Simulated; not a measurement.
All-electron atom: Ds I in [Rn] 5f14 6d10 (a chosen configuration; the ground configuration is not known).

All-electron calculation, Dirac Kohn-Sham, PBE, spin-unpolarised, spherical densities, point nucleus. Program: a radial shooting solver on a logarithmic mesh with Libxc functionals.

Energy parts (eV):
| part | energy |
|---|---|
| total | -1229805.65 |
| kinetic | 1757357.33 |
| electron-nucleus | -3409644.85 |
| Hartree | 440991.75 |
| exchange-correlation | -18509.89 |

Orbitals (lengths in bohr, moments of r in powers of bohr; r(max) is where P^2 peaks):
[
 {"orbital": "1s1/2", "occ.": "2", "eigenvalue (eV)": "-183487.2", "<1/r>": "182.8", "r(max)": "0.005465", "<r>": "0.01008", "<r^4>": "6.850e-08", "small-component weight": "1.99e-01"},
 {"orbital": "2s1/2", "occ.": "2", "eigenvalue (eV)": "-36949.86", "<1/r>": "48.51", "r(max)": "0.03564", "<r>": "0.04145", "<r^4>": "8.340e-06", "small-component weight": "4.89e-02"},
 {"orbital": "2p1/2", "occ.": "2", "eigenvalue (eV)": "-35761.06", "<1/r>": "48.11", "r(max)": "0.02363", "<r>": "0.03247", "<r^4>": "4.460e-06", "small-component weight": "4.90e-02"},
 {"orbital": "2p3/2", "occ.": "4", "eigenvalue (eV)": "-25927.73", "<1/r>": "28.13", "r(max)": "0.03534", "<r>": "0.04557", "<r^4>": "0.00001275", "small-component weight": "3.74e-02"},
 {"orbital": "3s1/2", "occ.": "2", "eigenvalue (eV)": "-9833.226", "<1/r>": "16.96", "r(max)": "0.1025", "<r>": "0.1098", "<r^4>": "0.0003011", "small-component weight": "1.71e-02"},
 {"orbital": "3p1/2", "occ.": "2", "eigenvalue (eV)": "-9307.786", "<1/r>": "16.76", "r(max)": "0.09374", "<r>": "0.1020", "<r^4>": "0.0002469", "small-component weight": "1.71e-02"},
 {"orbital": "3p3/2", "occ.": "4", "eigenvalue (eV)": "-6938.953", "<1/r>": "11.43", "r(max)": "0.1165", "<r>": "0.1253", "<r^4>": "0.0005263", "small-component weight": "1.36e-02"},
 {"orbital": "3d3/2", "occ.": "4", "eigenvalue (eV)": "-6197.339", "<1/r>": "11.33", "r(max)": "0.08818", "<r>": "0.1069", "<r^4>": "0.0003178", "small-component weight": "1.35e-02"},
 {"orbital": "3d5/2", "occ.": "6", "eigenvalue (eV)": "-5785.744", "<1/r>": "10.53", "r(max)": "0.09376", "<r>": "0.1133", "<r^4>": "0.0003855", "small-component weight": "1.28e-02"},
 {"orbital": "4s1/2", "occ.": "2", "eigenvalue (eV)": "-2770.805", "<1/r>": "7.187", "r(max)": "0.2273", "<r>": "0.2359", "<r^4>": "0.005695", "small-component weight": "6.62e-03"},
 {"orbital": "4p1/2", "occ.": "2", "eigenvalue (eV)": "-2525.449", "<1/r>": "7.038", "r(max)": "0.2223", "<r>": "0.2322", "<r^4>": "0.005568", "small-component weight": "6.50e-03"},
 {"orbital": "4p3/2", "occ.": "4", "eigenvalue (eV)": "-1855.756", "<1/r>": "5.229", "r(max)": "0.2641", "<r>": "0.2751", "<r^4>": "0.01069", "small-component weight": "5.17e-03"},
 {"orbital": "4d3/2", "occ.": "4", "eigenvalue (eV)": "-1497.272", "<1/r>": "5.061", "r(max)": "0.2501", "<r>": "0.2667", "<r^4>": "0.01021", "small-component weight": "4.94e-03"},
 {"orbital": "4d5/2", "occ.": "6", "eigenvalue (eV)": "-1387.698", "<1/r>": "4.773", "r(max)": "0.2609", "<r>": "0.2782", "<r^4>": "0.01195", "small-component weight": "4.66e-03"},
 {"orbital": "4f5/2", "occ.": "6", "eigenvalue (eV)": "-916.6641", "<1/r>": "4.556", "r(max)": "0.2139", "<r>": "0.2577", "<r^4>": "0.009964", "small-component weight": "4.31e-03"},
 {"orbital": "4f7/2", "occ.": "8", "eigenvalue (eV)": "-884.6883", "<1/r>": "4.448", "r(max)": "0.2185", "<r>": "0.2631", "<r^4>": "0.01073", "small-component weight": "4.20e-03"},
 {"orbital": "5s1/2", "occ.": "2", "eigenvalue (eV)": "-698.4566", "<1/r>": "3.298", "r(max)": "0.4545", "<r>": "0.4690", "<r^4>": "0.08425", "small-component weight": "2.47e-03"},
 {"orbital": "5p1/2", "occ.": "2", "eigenvalue (eV)": "-592.2797", "<1/r>": "3.171", "r(max)": "0.4605", "<r>": "0.4788", "<r^4>": "0.09373", "small-component weight": "2.35e-03"},
 {"orbital": "5p3/2", "occ.": "4", "eigenvalue (eV)": "-403.8248", "<1/r>": "2.471", "r(max)": "0.5398", "<r>": "0.5641", "<r^4>": "0.1800", "small-component weight": "1.81e-03"},
 {"orbital": "5d3/2", "occ.": "4", "eigenvalue (eV)": "-255.7605", "<1/r>": "2.264", "r(max)": "0.5599", "<r>": "0.5998", "<r^4>": "0.2444", "small-component weight": "1.57e-03"},
 {"orbital": "5d5/2", "occ.": "6", "eigenvalue (eV)": "-228.9725", "<1/r>": "2.145", "r(max)": "0.5825", "<r>": "0.6258", "<r^4>": "0.2900", "small-component weight": "1.46e-03"},
 {"orbital": "5f5/2", "occ.": "6", "eigenvalue (eV)": "-56.4251", "<1/r>": "1.750", "r(max)": "0.6350", "<r>": "0.7455", "<r^4>": "0.7282", "small-component weight": "1.02e-03"},
 {"orbital": "5f7/2", "occ.": "8", "eigenvalue (eV)": "-51.0774", "<1/r>": "1.703", "r(max)": "0.6480", "<r>": "0.7642", "<r^4>": "0.8124", "small-component weight": "9.80e-04"},
 {"orbital": "6s1/2", "occ.": "2", "eigenvalue (eV)": "-116.9923", "<1/r>": "1.439", "r(max)": "0.9107", "<r>": "0.9747", "<r^4>": "1.585", "small-component weight": "7.03e-04"},
 {"orbital": "6p1/2", "occ.": "2", "eigenvalue (eV)": "-80.6541", "<1/r>": "1.313", "r(max)": "0.9639", "<r>": "1.052", "<r^4>": "2.234", "small-component weight": "6.01e-04"},
 {"orbital": "6p3/2", "occ.": "4", "eigenvalue (eV)": "-44.1019", "<1/r>": "1.005", "r(max)": "1.166", "<r>": "1.303", "<r^4>": "5.427", "small-component weight": "3.94e-04"},
 {"orbital": "6d3/2", "occ.": "4", "eigenvalue (eV)": "-6.4485", "<1/r>": "0.7005", "r(max)": "1.452", "<r>": "1.873", "<r^4>": "33.97", "small-component weight": "1.92e-04"},
 {"orbital": "6d5/2", "occ.": "6", "eigenvalue (eV)": "-4.1445", "<1/r>": "0.6315", "r(max)": "1.556", "<r>": "2.087", "<r^4>": "58.76", "small-component weight": "1.56e-04"},
 {"orbital": "7s1/2", "occ.": "0", "eigenvalue (eV)": "-7.7375", "<1/r>": "0.4785", "r(max)": "2.235", "<r>": "2.679", "<r^4>": "109.2", "small-component weight": "8.67e-05"},
 {"orbital": "7p1/2", "occ.": "0", "eigenvalue (eV)": "-2.1116", "<1/r>": "0.3394", "r(max)": "2.850", "<r>": "3.787", "<r^4>": "552.7", "small-component weight": "4.01e-05"}
]

The highest occupied level is 6d5/2 at -4.144 eV. The configuration is held as typed, so some empty levels lie below it. Summed over all electrons, <r^2> = 79.47 bohr^2, which gives a Langevin (diamagnetic) susceptibility term of -62.9 x 10^-6 cm^3/mol. The density falls to 0.001 e/bohr^3 at r = 4.44 bohr.

The run behind this took 0.25 s (wall time) on one thread (processor not recorded).
